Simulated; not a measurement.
Valence configurations of Ts I (all share [Rn]). Calculated with a radial shooting solver on a logarithmic mesh with Libxc functionals: scalar-relativistic Kohn-Sham, PBEsol, spin-polarised, spherical densities, point nucleus; open shells are filled with parallel spins first (spin-orbit coupling, left out, can overturn this in heavy ions). Energies are relative to 5f14 6d10 7s2 7p5; eigenvalues in eV for spin up.

valence                E (eV)  moment (Bohr magnetons)    e(5f)    e(6d)   e(7p)    e(7s)
5f14 6d10 7s2 7p5       0.000                        1  -139.76  -31.111  -6.419  -25.462
5f14 6d10 7s1.5 7p5.5   9.664                        1  -140.97  -32.196  -6.757  -26.280
5f14 6d9.5 7s2 7p5.5   12.799                        1  -142.21  -32.952  -6.773  -26.562
5f14 6d10 7s1 7p6      19.435                        1  -142.15  -33.263  -7.090  -27.082
5f14 6d9 7s2 7p6       26.099                        1  -144.64  -34.773  -7.117  -27.638
5f13.5 6d10 7s2 7p5.5  68.296                        1  -146.24  -33.565  -6.774  -26.688
5f13 6d10 7s2 7p6      139.31                        1  -152.74  -36.030  -7.119  -27.897

A standard periodic table (an extrapolation for this element) lists [Rn] 5f14 6d10 7s2 7p5 as the ground configuration; this level of theory agrees among the configurations tried. The energies are those of spherical high-spin densities, not of single terms.

Run times: 7 timed runs behind this needed 0.4 to 0.42 s of wall time each (median 0.41 s), on one thread (processor not recorded).
